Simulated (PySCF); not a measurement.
Ligands exchanged one at a time, C OCH3-SiH3. Gas-phase values, no solvent. One relaxed conformer stands for each flexible species; it need not be the lowest. Strings in code marks are SMILES. All members: neutral, multiplicity 1. Level: PBE0-D4/def2-TZVP // PBE0-D4/def2-SVP (PySCF), beside PBE-D3(BJ)/def2-TZVP // PBE0-D4/def2-SVP (PySCF) at the same geometries. 

| species | HOMO–LUMO gap, PBE (eV) | HOMO–LUMO gap, PBE0-D4 (eV) |
|---|---|---|
| `COC([SiH3])([SiH3])[SiH3]` (C–O–C–Si torsion 64°) | 4.96 | 7.21 |
| `COC([SiH3])([SiH3])OC` (C–O–C–Si torsion -170°, Si–C–O–C torsion -51°) | 5.53 | 7.69 |
| `COC([SiH3])(OC)OC` | 5.90 | 8.12 |
| `[SiH3]C([SiH3])([SiH3])[SiH3]` | 6.45 | withheld |
| `COC(OC)(OC)OC` | 6.95 | 9.42 |

Task: Fit y = a + b·x, y being the HOMO–LUMO gap at the first level, to the 4 complete rows by least squares, with x = the PBE value in eV. Give a, b and the rms residual, and predict the withheld value.

Result: Means of the 4 rows: x̄ = 5.835, ȳ = 8.11 eV. Σ(x − x̄)² = 2.1061 and Σ(x − x̄)(y − ȳ) = 2.3769, so b = 1.129 and a = ȳ − b·x̄ = 1.522 eV. The rms residual is 0.071 eV. At x = 6.45 the line gives 8.80 eV. The run for `[SiH3]C([SiH3])([SiH3])[SiH3]` gave 8.48 eV, so the line is off by 0.32 eV, more than twice the rms residual.

Codes: PySCF.
